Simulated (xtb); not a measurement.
C$_{2}$H$_{2}$F (SMILES C=[C-]F), charge -1, singlet, at a GFN2-xTB geometry; GFN2-xTB run with xtb.

Starting point, a job that works:

xtb was given this input:
```
$ xtb mol.xyz --gfn 2 --chrg -1 --uhf 0 --json

# file mol.xyz
5

C      0.02235176     0.64734323    -0.01980650
C      1.14806260    -0.07296494    -0.02704209
F     -1.15423518    -0.30467257     0.03842180
H      1.26753555    -1.17115514     0.00255423
H      2.09809485     0.46693855    -0.06725891
```

It converges to -10.11134 Eh.

Edit:
```diff
-$ xtb mol.xyz --gfn 2 --chrg -1 --uhf 0 --json
+$ xtb mol.xyz --gfn 2 --chrg -1 --uhf 0 --solvent --json
```

Q: Predict the outcome of the edited job.

A: An option is misspelt. The program ignores the option; the run is otherwise unchanged.

Edit:
```diff
-$ xtb mol.xyz --gfn 2 --chrg -1 --uhf 0 --json
+$ xtb mol.xyz --gfn 2 --chrg 0 --uhf 0 --json
```

Q: What happens when this is run?

A: The charge was typed as 0. The run ends without an error, but with the wrong result: -9.86378 Eh against -10.11134 Eh for the correct input (155.3 kcal/mol). Signs: gap 4.22 eV in place of 4.42 eV; gradient norm 0.134 Eh/bohr in place of 0.000 Eh/bohr.

Edit:
```diff
-C      0.02235176     0.64734323    -0.01980650
-C      1.14806260    -0.07296494    -0.02704209
-F     -1.15423518    -0.30467257     0.03842180
-H      1.26753555    -1.17115514     0.00255423
-H      2.09809485     0.46693855    -0.06725891
+C     0.04223870    1.22330141   -0.03742886
+C     2.16952389   -0.13788375   -0.05110214
+F    -2.18118837   -0.57574771    0.07260668
+H     2.39529504   -2.21316246    0.00482680
+H     3.96482465    0.88238598   -0.12710092
```

Q: Predict the outcome of the edited job.

A: Coordinates in bohr were typed where the program reads ångström. The run ends without an error, but with the wrong result: -9.55652 Eh against -10.11134 Eh for the correct input (348.2 kcal/mol). Signs: gap 0.11 eV in place of 4.42 eV; gradient norm 0.083 Eh/bohr in place of 0.000 Eh/bohr.

Edit:
```diff
-C      1.14806260    -0.07296494    -0.02704209
+Cc     1.14806260   -0.07296494   -0.02704209
```

Q: Predict the outcome of the edited job.

A: The element symbol of atom 2 was typed as Cc. The program stops before any SCF cycle: `-1- Error: Cannot map symbol to atomic number`.
